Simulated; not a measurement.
Computed with an electronic-structure code on PBE0-D4/def2-TZVP structures; ΔE is electronic, products minus reactants. CCSD(T)/CBS is the MP2 limit (def2-TZVPP, def2-QZVPP) plus CCSD(T) − MP2 in def2-TZVPP, frozen cores. DFT in def2-TZVPP. B3LYP here is the variant with VWN-RPA as its local correlation; programs differ in this. HSE06 is defined as in plane-wave codes. For Se outer-core shells are correlated without core-valence functions, which leaves a few kJ/mol of doubt a bond. Scalar relativity is left out up to krypton. Each species was taken in one conformer, which may not be the lowest.

Consider the redistribution: `NBO[SiH2]Cl` + `C[Se]C=N` → `C[Se][SiH2]Cl` + `N=COBN`.

| level | ΔE (kJ/mol) | difference from CCSD(T)/CBS |
| --- | --- | --- |
| LDA (SPW92) | 12.9 | -21.9 |
| PBE-D4 | 21.9 | -12.9 |
| revPBE-D4 | 22.7 | -12.1 |
| BLYP-D4 | 35.1 | 0.3 |
| B97M-V | 36.7 | 1.9 |
| PBE0-D4 | 21.6 | -13.2 |
| B3LYP-D4 | 33.8 | -1.0 |
| r2SCANh-D4 | 31.1 | -3.7 |
| r2SCAN0-D4 | 29.3 | -5.5 |
| HSE06-D4 | 21.8 | -13.0 |
| CAM-B3LYP-D4 | 34.3 | -0.5 |
| ωB97X-V | 29.3 | -5.5 |
| ωB97M-V | 31.0 | -3.8 |
| B2PLYP | 39.6 | 4.8 |
| PBE-QIDH | 28.9 | -5.9 |
| PBE | 24.8 | -10.0 |
| revPBE | 29.6 | -5.2 |
| BLYP | 41.3 | 6.5 |
| r2SCAN | 32.8 | -2.0 |
| PBE0 | 24.1 | -10.7 |
| B3LYP | 38.7 | 3.9 |
| r2SCANh | 31.6 | -3.2 |
| r2SCAN0 | 29.9 | -4.9 |
| HSE06 | 24.2 | -10.6 |
| BHLYP | 38.1 | 3.3 |
| CAM-B3LYP | 36.9 | 2.1 |
| RPA@PBE/def2-TZVPP | 40.6 | 5.8 |
| HF/def2-SVP | 16.0 | -18.8 |
| MP2/def2-SVP | 15.4 | -19.4 |
| CCSD/def2-SVP | 15.0 | -19.8 |
| CCSD(T)/def2-SVP | 13.2 | -21.6 |
| HF/def2-TZVPP | 41.5 | 6.7 |
| MP2/def2-TZVPP | 40.3 | 5.5 |
| SCS-MP2/def2-TZVPP | 44.6 | 9.8 |
| CCSD/def2-TZVPP | 40.3 | 5.5 |
| CCSD(T)/def2-TZVPP | 38.4 | 3.6 |
| MP2/def2-QZVPP | 39.0 | 4.2 |
| SCS-MP2/def2-QZVPP | 43.5 | 8.7 |
| HF/CBS(def2) | 43.9 | 9.1 |
| CCSD/CBS(def2) | 36.7 | 1.9 |
| CCSD(T)/CBS | 34.8 | 0 |

Largest T1 diagnostic among the species: 0.014.

At CCSD(T), def2-SVP lies −21.6 kJ/mol from the extrapolated value and def2-TZVPP +3.6 kJ/mol. The D4 term adds −4.9 kJ/mol with B3LYP and −2.5 kJ/mol with PBE0; it sums over pairs of atoms, weighted by their polarisabilities, and B3LYP, whose exchange is more repulsive, gets the larger term.

CCSD(T)/CBS has its own doubt, a few kJ/mol and more with outer-core shells, so smaller differences from it don't rank the levels.

Wall-clock times of runs on species here (9 to 10 atoms): PBE-D4/def2-TZVPP single point (4 runs), 1.7 to 3.4 s each on 2 to 4 threads; HSE06-D4/def2-TZVPP single point, 2.6 s on 4 threads; B3LYP-D4/def2-TZVPP single point (4 runs), 3.3 to 5.5 s each on 2 to 4 threads; wB97X-V/def2-TZVPP single point (4 runs), 5 to 11 s each on 2 to 4 threads; MP2/def2-QZVPP single point (4 runs), 13 to 30 s each on 2 to 4 threads; PBE0-D4/def2-TZVP vibrational analysis (4 runs), 93 s to 3.3 min each on 2 to 4 threads. They ran on Arm Neoverse V1 or Arm Neoverse V2 (where recorded). Some hosts were shared, and the program was a development build.
